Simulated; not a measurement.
Results of a calculation; reference values are marked as such.
Es61+, 38 electrons, occupied as [Kr] 4d2 (the NIST ground configuration). Level of theory: scalar-relativistic Kohn-Sham, LB94 model potential, spin-polarised, spherical densities, finite nucleus; open shells are filled with parallel spins first (spin-orbit coupling, left out, can overturn this in heavy ions); Fermi nuclear charge, rms radius 5.85 fm (estimated from 0.836 A^(1/3) + 0.57 fm) (a radial shooting solver on a logarithmic mesh with Libxc functionals).

Normalised radial functions P(r) = r R(r), r in bohr:

| r | 4s up | 4p up | 4p down |
|---|---|---|---|
| 0.001663 | 0.5352 | 0.0379 | 0.0380 |
| 0.002114 | 0.5938 | 0.0550 | 0.0551 |
| 0.002666 | 0.6443 | 0.0785 | 0.0786 |
| 0.003389 | 0.6830 | 0.1129 | 0.1131 |
| 0.004274 | 0.6975 | 0.1594 | 0.1596 |
| 0.005434 | 0.6755 | 0.2253 | 0.2256 |
| 0.006853 | 0.6037 | 0.3108 | 0.3112 |
| 0.008711 | 0.4612 | 0.4252 | 0.4258 |
| 0.01107 | 0.2375 | 0.5664 | 0.5672 |
| 0.01397 | -0.0554 | 0.7217 | 0.7226 |
| 0.01775 | -0.4128 | 0.8815 | 0.8827 |
| 0.02239 | -0.7527 | 0.9976 | 0.9990 |
| 0.02846 | -0.9947 | 1.0155 | 1.0168 |
| 0.03618 | -0.9891 | 0.8501 | 0.8511 |
| 0.04563 | -0.6394 | 0.4539 | 0.4543 |
| 0.05801 | 0.0764 | -0.1915 | -0.1920 |
| 0.07316 | 0.9022 | -0.8969 | -0.8983 |
| 0.093 | 1.4498 | -1.3871 | -1.3891 |
| 0.1182 | 1.2008 | -1.2413 | -1.2429 |
| 0.1491 | 0.0903 | -0.3313 | -0.3314 |
| 0.1895 | -1.4110 | 1.0609 | 1.0627 |
| 0.239 | -2.2994 | 2.0834 | 2.0847 |
| 0.3039 | -2.1135 | 2.1728 | 2.1716 |
| 0.3832 | -1.2454 | 1.4512 | 1.4496 |
| 0.4872 | -0.4420 | 0.5974 | 0.5969 |
| 0.6193 | -0.0876 | 0.1412 | 0.1413 |
| 0.781 | -0.0093 | 0.0185 | 0.0185 |

4s up: eigenvalue -4932.5 eV, 3 radial nodes at r = 0.0134, 0.0568, 0.151 bohr, <r> = 0.262 bohr, 90 % of the charge inside 0.371 bohr. 4p up: eigenvalue -4412.8 eV, 2 radial nodes at r = 0.0544, 0.158 bohr, <r> = 0.277 bohr, 90 % of the charge inside 0.396 bohr. 4p down: eigenvalue -4407.6 eV, 2 radial nodes at r = 0.0544, 0.158 bohr, <r> = 0.277 bohr, 90 % of the charge inside 0.396 bohr.

The calculation behind this needed 0.23 s on one thread (processor not recorded).
